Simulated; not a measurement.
The gradient vanishes at this geometry of H3Se (charge -1), reached from a start meant as [SeH3]−, here in pieces H2Se + H (point group C2v).

```xyz
4

Se    -0.3490     0.0000     0.0000
H      3.1168     0.0000     0.0000
H     -1.3839     1.0374     0.0000
H     -1.3839    -1.0374     0.0000
```
Charge -1, spin multiplicity 1.

**Question.** A frequency calculation with Hartree-Fock/def2-TZVPD, restricted as run follows. What does it show?

**Answer.** First-order saddle, 243i cm⁻¹. Vibrational wavenumbers (cm⁻¹): 243i, 291, 335, 1163, 2502, 2505. The lowest imaginary mode moves mainly H4, H3, H2. Stepping along it and relaxing lowers the energy by 27.83 kJ/mol: the bonds are kept (pieces H2Se + H), in a shape that is bent, 94° (that point against this one: another conformation or arrangement), and the point group is then Cs (minimum). Which piece holds the charge is not read from the run.
